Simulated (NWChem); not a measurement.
|  | SMILES | formula | geometry optimised at |
|---|---|---|---|
| A | C[S][Au]<-[NH3] | CH6AuNS | PBE0/def2-SVP |
| B | C(Cl)(Cl)=C(C)F | C3H3Cl2F | PBE0/def2-SVP |
| C | O[Si](F)(F)I | SiHOIF2 | PBE0/def2-SVP |
| D | [Cl][BeH] | BeHCl | PBE-D3(BJ)/def2-SVP |

Rank by dipole moment, lowest first, as NWChem gives it at B3LYP/def2-SVP; def2 core potentials past Kr. Flexible species stand in one conformer each, which need not be the lowest.

D (0.37 D), C (1.49 D), B (1.80 D), A (7.27 D)
